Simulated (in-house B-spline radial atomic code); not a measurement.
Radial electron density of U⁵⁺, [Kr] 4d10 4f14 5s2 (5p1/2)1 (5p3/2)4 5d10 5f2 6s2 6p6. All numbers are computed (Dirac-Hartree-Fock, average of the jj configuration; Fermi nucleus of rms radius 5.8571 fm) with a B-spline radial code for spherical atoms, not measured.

Columns: r (bohr), 4πr²n(r) (electrons per bohr), bar.

```
0.000336    4.932 #
0.000418    6.804 ##
0.000519    9.294 ##
0.000645    12.62 ###
0.000802    17.03 ####
0.000997    22.77 ######
 0.00124    30.18 #######
 0.00154    39.45 ##########
 0.00191    50.78 #############
 0.00238    64.59 ################
 0.00296    80.26 ####################
 0.00368    97.15 ########################
 0.00457    113.9 ############################
 0.00568    128.6 ################################
 0.00706    138.8 ##################################
 0.00878    142.6 ###################################
  0.0109    139.5 ###################################
  0.0136    131.6 #################################
  0.0169    125.3 ###############################
   0.021    127.6 ################################
  0.0261    142.4 ###################################
  0.0324    163.9 #########################################
  0.0403    177.7 ############################################
  0.0501    171.4 ##########################################
  0.0622    151.8 ######################################
  0.0774    143.9 ####################################
  0.0962      160 ########################################
    0.12    172.8 ###########################################
   0.149    149.3 #####################################
   0.185    112.6 ############################
    0.23    109.4 ###########################
   0.285    124.6 ###############################
   0.355    107.5 ###########################
   0.441    66.23 ################
   0.548     42.5 ###########
   0.681    36.72 #########
   0.847    28.51 #######
    1.05    18.48 #####
    1.31    12.52 ###
    1.63    8.465 ##
    2.02    4.282 #
    2.51    1.343 
    3.13   0.2277 
    3.88  0.02016 
    4.83 0.0007171 
       6 9.126e-06
```

On this grid the curve has 4 maxima, near 0.00878, 0.0403, 0.12, 0.285 bohr.

The 5p1/2 radial function P(r) = rR(r), positive near the nucleus, with its small component Q(r) (sign convention: Q ≈ (P' + κP/r)/2c):

```json
{"r (bohr)": "0.000217", "P": "0.005984", "Q": "0.01693"}
{"r (bohr)": "0.000336", "P": "0.009228", "Q": "0.02349"}
{"r (bohr)": "0.000519", "P": "0.01374", "Q": "0.03221"}
{"r (bohr)": "0.000802", "P": "0.02033", "Q": "0.04374"}
{"r (bohr)": "0.00124", "P": "0.03038", "Q": "0.05866"}
{"r (bohr)": "0.00191", "P": "0.04602", "Q": "0.07709"}
{"r (bohr)": "0.00296", "P": "0.07153", "Q": "0.0989"}
{"r (bohr)": "0.00457", "P": "0.1124", "Q": "0.1212"}
{"r (bohr)": "0.00706", "P": "0.1764", "Q": "0.1382"}
{"r (bohr)": "0.0109", "P": "0.2674", "Q": "0.1393"}
{"r (bohr)": "0.0169", "P": "0.3696", "Q": "0.1099"}
{"r (bohr)": "0.0261", "P": "0.4101", "Q": "0.04315"}
{"r (bohr)": "0.0403", "P": "0.248", "Q": "-0.04055"}
{"r (bohr)": "0.0622", "P": "-0.1971", "Q": "-0.08029"}
{"r (bohr)": "0.0962", "P": "-0.5733", "Q": "-0.02712"}
{"r (bohr)": "0.149", "P": "-0.112", "Q": "0.04999"}
{"r (bohr)": "0.23", "P": "0.782", "Q": "0.02788"}
{"r (bohr)": "0.355", "P": "0.2031", "Q": "-0.03304"}
{"r (bohr)": "0.548", "P": "-1.266", "Q": "-0.02197"}
{"r (bohr)": "0.847", "P": "-1.141", "Q": "0.003834"}
{"r (bohr)": "1.31", "P": "-0.2901", "Q": "0.002794"}
{"r (bohr)": "2.02", "P": "-0.0281", "Q": "0.0002467"}
{"r (bohr)": "3.13", "P": "-0.002313", "Q": "1.343e-05"}
```

Cost: the calculation behind this needed 1.5 s on one thread (processor not recorded).
